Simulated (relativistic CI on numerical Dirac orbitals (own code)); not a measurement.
Radial Dirac CI calculation of Bk LX: levels, rates and radial parameters.

Command:

```sh
python run_levels.py task.json out
```

Input:

```
atom Bk  Z=97  charge=59  electrons=38
nucleus A=247  rms_radius_fm=5.8153
hamiltonian dirac-coulomb  breit=on  qed=on  c_scale=1
orbitals kli  potential=per-configuration
slater_scale 1
correlation none
mixing on
configurations
  [Kr] 4d2
  [Kr] 4d 4f
  [Ar] 3d10 4s2 4p5 4d3
  [Kr] 4f2
  [Ar] 3d10 4s2 4p4 4d4
  [Ar] 3d10 4s2 4p5 4d2 4f
  [Ar] 3d10 4s 4p6 4d3
  [Ar] 3d10 4s2 4p4 4d2 4f2
  [Ar] 3d10 4s 4p6 4d2 4f
  [Ar] 3d10 4p6 4d4
end
```

Hardware: one thread of Intel Xeon 6975P-C, on a shared host. Rates were computed among at most 200 levels.

Q: How large is the problem, and how long does it take?

A: 7787 determinants at the lowest M give 7787 levels; 72 SCF iterations in all; about 46 s of CPU and 0.62 GiB at the peak.
